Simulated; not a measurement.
Breaking the Sb1–H2 bond in stibine (SMILES [SbH3]) (multiplicity 1 held, fragments rigid). Energies count from the point at 1.714 Å.
Geometry at that point (charge 0, multiplicity 1):
```xyz
4

Sb     0.000    -0.001     0.054
H     -0.904    -1.083    -0.920
H     -0.498     1.336    -0.897
H      1.394    -0.225    -0.917
```

Restricted levels (R-, RO-) in cc, def2 and unpolarised 6-31G sets keep to the state of the molecule at rest. U- levels take the lowest unrestricted solution at each point, which mixes spins at long bonds. Active spaces are followed from a long bond inwards. Levels need not reach the same state.

Correlated levels freeze the cores. Filled d and f shells under p-block atoms count as core.

The values were computed with Gaussian orbitals.  In def2 rows elements past Kr take small-core potentials, without spin–orbit coupling.

```
level                                   energy at R = 5.484 Å (kJ/mol)
--------------------------------------  ------------------------------
R-HF/def2-SVP                                                    640.5
U-HF/def2-SVP                                                    197.7
R-SCS-MP2/def2-SVP                                          (withheld)
U-SCS-MP2/def2-SVP                                               267.4
R-CCSD(T)/def2-SVP                                               236.4
R-CCSDT/def2-SVP                                                 273.2
FIC-NEVPT4(SD) on CASSCF(2,2)/def2-SVP                           269.7
FIC-MRCISD on CASSCF(2,2)/def2-SVP                               271.3
FIC-MRCISD+Q on CASSCF(2,2)/def2-SVP                             272.6
```

At this stretched bond R-CCSD(T) has fallen well below R-CCSDT and the multireference levels: its 236.4 kJ/mol reflects the failure of perturbative triples on a closed-shell reference and is not the bond's true energy.

### Question
What belongs in the gaps?

### Answer

- R-SCS-MP2/def2-SVP, energy at R = 5.484 Å (kJ/mol): 292.0

Doubts at one or more of the structures used: a restricted determinant that unrestricted orbitals would lower (R-HF/def2-SVP, R-SCS-MP2/def2-SVP, R-CCSD(T)/def2-SVP, R-CCSDT/def2-SVP); a spin-contaminated determinant (U-HF/def2-SVP, U-SCS-MP2/def2-SVP); other coupled-cluster roots lie near (R-CCSD(T)/def2-SVP, R-CCSDT/def2-SVP); T1 above 0.05 (R-CCSD(T)/def2-SVP, R-CCSDT/def2-SVP).
